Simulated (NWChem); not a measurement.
|  | SMILES | formula | geometry optimised at |
|---|---|---|---|
| A | [GaH2][AsH2] | GaAsH4 | PBE-D3(BJ)/def2-SVP |
| B | Fc1cscn1 | C3H2FNS | PBE0/def2-SVP |
| C | F[SiH2]/N=C\[SiH3] | CH6FNSi2 | PBE0/def2-SVP |
| D | [NH]=[Nb]([NH2])([F])[F] | NbN2H3F2 | PBE0/def2-SVP |

Rank by dipole moment, lowest first, as NWChem gives it at PBE/def2-SVP; def2 core potentials past Kr. Flexible species stand in one conformer each, which need not be the lowest.

A (0.41 D), C (1.20 D), B (2.21 D), D (2.59 D)
